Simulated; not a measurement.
C₆H₇Br₃Ti⁺, that is Ti(C5H4Me)Br3 with one electron fewer. Total charge 1; doublet. Geometry r2SCAN-D4/def2-SVP, that of the neutral singlet; atoms count from 1.

```xyz
17

Ti   -1.0928    0.1375    0.9750
C     0.8575    0.0373   -0.3482
C     2.1713    0.4727    0.2128
C     0.3044   -1.2769   -0.2928
C    -0.9710   -1.2573   -0.9092
C    -1.2146    0.0675   -1.3686
C    -0.0887    0.8581   -1.0315
H     2.1543    1.5386    0.4820
H     2.9723    0.3250   -0.5319
H     2.4339   -0.1084    1.1091
H     0.7698   -2.1367    0.1883
H    -1.6661   -2.0945   -0.9769
H    -2.1283    0.4196   -1.8476
H     0.0218    1.9265   -1.2150
Br   -0.8572    2.4116    1.6399
Br   -0.2337   -1.0644    2.8426
Br   -3.4330   -0.2562    1.0720
```

Single mean-field runs in def2-TZVP are fitted with def2-universal-jkfit.

(1) Estimate the Mulliken populations from the PBE0/def2-TZVP orbitals of the program.

(2) Where does the spin sit?

(3) And the Mayer bond orders between bonded heavy atoms (over 0.3)?

Results:

(1) 
```
atom  charge (e)  spin (α − β)  d electrons
 Ti1        0.46         -0.07         2.45
  C2        0.13          0.28            –
  C3       -0.38          0.00            –
  C4       -0.12         -0.04            –
  C5       -0.05          0.15            –
  C6       -0.05          0.15            –
  C7       -0.12         -0.04            –
  H8        0.18          0.01            –
  H9        0.20          0.03            –
 H10        0.18          0.01            –
 H11        0.21          0.00            –
 H12        0.21         -0.01            –
 H13        0.21         -0.01            –
 H14        0.21          0.00            –
Br15       -0.12          0.10            –
Br16       -0.12          0.10            –
Br17       -0.02          0.34            –
```
Mulliken values and Mayer orders depend strongly on the basis.

(2) Summed by element: Ti -0.07, C 0.50, H 0.03, Br 0.54, of 1 unpaired in all. Largest on single atoms: Br17 0.34, C2 0.28, C5 0.15.

(3) Ti1–C4 0.35 (2.36 Å); Ti1–C5 0.33 (2.35 Å); Ti1–C6 0.33 (2.35 Å); Ti1–C7 0.35 (2.36 Å); Ti1–Br15 1.27 (2.38 Å); Ti1–Br16 1.28 (2.38 Å); Ti1–Br17 1.22 (2.38 Å); C2–C3 1.04 (1.49 Å); C2–C4 1.12 (1.43 Å); C2–C7 1.12 (1.43 Å); C4–C5 1.31 (1.42 Å); C5–C6 1.10 (1.42 Å); C6–C7 1.31 (1.42 Å).
